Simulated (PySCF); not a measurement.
Compound: C5H14AsGa.
Z-matrix (Å and degrees, PBE0-D3(BJ)/def2-SVP geometry), rows numbered from 1:
```
As
Ga  1  2.6763
C   2  1.9921  1   96.73
C   3  1.5306  2  117.15  1   -62.11
C   4  1.5388  3  104.74  2   168.94
C   5  1.5474  4  105.68  3   -24.88
C   3  1.5314  2  117.03  1    59.42
H   1  1.5126  2  121.14  3  -118.35
H   1  1.5130  2  120.35  3     2.03
H   1  1.5126  2  120.15  3   121.35
H   2  1.5820  1   95.78  3  -120.41
H   2  1.5818  1   96.62  3   120.31
H   3  1.1088  2  104.99  1   178.47
H   4  1.1007  3  113.37  2   -67.26
H   4  1.1065  3  109.92  2    51.54
H   5  1.1011  4  112.16  3  -147.81
H   5  1.1012  4  109.91  3    94.11
H   6  1.1011  5  110.31  4   118.96
H   6  1.1011  5  112.48  4  -122.45
H   7  1.1065  3  110.02  2   -51.56
H   7  1.1008  3  113.35  2    67.26
```

All values: PBE0/pcSseg-1 (PySCF, non-relativistic), on one gas-phase PBE0-D3(BJ)/def2-SVP geometry that isn't relaxed in the solvent. The solvent is an IEF-PCM continuum (Bondi radii, 1.10 Å for H, scaled by 1.2). Specific hydrogen bonds and non-electrostatic terms are outside this model. Spin–orbit coupling is left out although an atom past zinc is present.

| run | E − E(gas) (kcal/mol) | HOMO (eV) | HOMO–LUMO gap (eV) | dipole (D) |
| --- | --- | --- | --- | --- |
| gas | 0.00 | -7.02 | 6.78 | 3.10 |
| P | -3.75 | -7.01 | 7.07 | 4.02 |
| Q | -5.32 | -7.03 | 7.15 | 4.48 |

Problem. The runs were made in chloroform and water. Which run belongs to which solvent?

Solution. P = chloroform, Q = water. The dielectric constants are 4.711 (chloroform), 78.36 (water), and the energy falls further as ε rises. In this model the ground state sees the solvent through ε alone.

Problem. How constant is the ratio of the lowering to (ε − 1)/(2ε + 1)?

Solution. 
| solvent | (ε − 1)/(2ε + 1) | E − E(gas) (kcal/mol) | ratio (kcal/mol) | polarisation term (kcal/mol) |
| --- | --- | --- | --- | --- |
| chloroform | 0.356 | -3.75 | -10.5 | -4.37 |
| water | 0.490 | -5.32 | -10.8 | -6.65 |

The ratio changes by +3.0 % in size from chloroform to water. The polarisation term is half the interaction of the solute with the induced surface charges.

Time: 2.5 min wall; peak memory 1.4 GiB. Hardware: an Intel Xeon at 2.50 GHz with one thread (shared host). This is the whole shielding run at PBE0/pcSseg-1 in water, SCF included.
